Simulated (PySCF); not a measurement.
Isomers of C6H15NSSi, one GFN2-xTB conformer each. Single-point energies are computed at PBE0/pcSseg-1 (PySCF, gas phase, no added dispersion term), electronic only.

| SMILES | GFN2-xTB relative energy (kJ/mol) |
| --- | --- |
| CN[SiH2]C/C(C)=C\SC | 51.9 |
| NC[C@]1([SiH3])CCCSC1 | 34.2 |
| CCN[SiH2][C@H](C)C(C)=S | 0.0 |

Conformers: `[CH3:1][NH:2][SiH2:3][CH2:4]/[C:5]([CH3:6])=[CH:7]\[S:8][CH3:9]` with C1–N2–Si3–C4 60°, N2–Si3–C4–C5 -176°, Si3–C4–C5–C6 -80°, C5–C7–S8–C9 167°; `[NH2:1][CH2:2][C@:3]1([SiH3:4])[CH2:5][CH2:6][CH2:7][S:8][CH2:9]1` with H–N1–C2–C3 167° and -75°, N1–C2–C3–Si4 -175°, C2–C3–C5–C6 -179°, C3–C5–C6–C7 61°, C5–C6–C7–S8 -62°, C6–C7–S8–C9 57°; `[CH3:1][CH2:2][NH:3][SiH2:4][C@H:5]([CH3:6])[C:7]([CH3:8])=[S:9]` with C1–C2–N3–Si4 -152°, C2–N3–Si4–C5 169°, N3–Si4–C5–C6 170°, Si4–C5–C7–C8 -96°.

Question: What does PBE0/pcSseg-1 give for the same structures?

Answer: 
| SMILES | PBE0/pcSseg-1 E (Eh) | PBE0/pcSseg-1 (kJ/mol) | GFN2-xTB (kJ/mol) | point group |
| --- | --- | --- | --- | --- |
| CCN[SiH2][C@H](C)C(C)=S | -979.43124 | 0.0 | 0.0 | C1 |
| CN[SiH2]C/C(C)=C\SC | -979.41927 | 31.4 | 51.9 | C1 |
| NC[C@]1([SiH3])CCCSC1 | -979.41399 | 45.3 | 34.2 | C1 |

Both levels put the same isomer lowest; measured from each level's own lowest isomer, the values differ by up to 20.5 kJ/mol (CN[SiH2]C/C(C)=C\SC: 51.9 against 31.4). As drawn, the lowest has a C=S bond, which the highest lacks.

Question: Which frontier levels, dipoles and rotational constants go with these structures?

Answer: 
```
                 SMILES  HOMO (eV, PBE0/pcSseg-1)  LUMO (eV)  dipole (D)       A, B, C (MHz)
CCN[SiH2][C@H](C)C(C)=S                     -6.12      -1.74        2.97  1704, 636.4, 551.5
    CN[SiH2]C/C(C)=C\SC                     -5.63       0.54        0.42  1548, 607.5, 467.4
  NC[C@]1([SiH3])CCCSC1                     -6.06       0.81        3.01  1459, 953.1, 842.5
```

Time and hardware: 3 timed runs behind this (PBE0/pcSseg-1 NMR shielding; inputs of 24 atoms) took 58 s to 3.2 min of wall time each, on one thread of various Arm Neoverse and Intel Xeon processors. The hosts were shared, so the times are rough.
